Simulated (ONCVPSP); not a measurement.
## How hard is this Am ONCV potential?

Am, optimised norm-conserving Vanderbilt (ONCV), made with ONCVPSP 4.0.1 (PW91, scalar-relativistic). Core [Rn], reference 5f6.5 6d0.5 7s2. Waves: 7s: rc 3.65 bohr, ncon 4, nbas 9, qcut 1.8 1/bohr, 1 projector; p scattering state at 0.15 Ha: rc 3.55 bohr, ncon 4, nbas 7, qcut 2 1/bohr, 2 projectors, debl 0.5 Ha; 6d: rc 2.90 bohr, ncon 4, nbas 7, qcut 3.3 1/bohr, 2 projectors, debl 2.9 Ha; 5f: rc 1.65 bohr, ncon 4, nbas 9, qcut 11.7 1/bohr, 2 projectors, debl 3 Ha. Local part: polynomial inside 1.55 bohr (lpopt 3, dvloc0 0 Ha). Core correction: Teter function, fcfact 6, rcfact 1.35.

In the p channel the program set the typed energies aside and used 0.050, 0.550 Ha.

Q: For each optimised wave give the share of its norm inside rc, the residual kinetic energy above qcut (Ha) and the cutoffs (Ha) for errors of 10, 1, 0.1 and 0.01 mHa per electron.

A:

| wave | norm inside rc | residual KE | 10 mHa | 1 mHa | 0.1 mHa | 0.01 mHa |
| --- | --- | --- | --- | --- | --- | --- |
| 7s | 0.465 | 1.0e-03 | 0.8 | 1.8 | 12.0 | 17.6 |
| p projector 1 | 0.282 | 1.1e-03 | 0.7 | 2.3 | 10.7 | 14.0 |
| p projector 2 | 0.300 | 2.8e-02 | 2.6 | 5.0 | 14.8 | 17.5 |
| 6d | 0.452 | 4.4e-04 | 3.5 | 5.0 | 9.0 | 18.5 |
| d projector 2 | 0.203 | 2.0e-02 | 5.6 | 7.1 | 15.0 | 21.7 |
| 5f | 0.770 | 1.1e-07 | 40.3 | 48.1 | 54.5 | 59.5 |
| f projector 2 | 0.115 | 2.8e-07 | 40.5 | 49.3 | 56.0 | 61.6 |

The occupied waves need 48 Ha and 54 Ha for 1 and 0.1 mHa. Note: ghosts flagged at negative energy: s at -112.6 eV, p at -17.2 eV; GHOST(+) flagged for p at 111.2 eV. A true bound ghost makes a file unfit for plane-wave use. Its largest configuration-test error is -318 meV.

Cost: the ONCVPSP run behind this took 8.8 s (wall time) on one thread (processor not recorded).
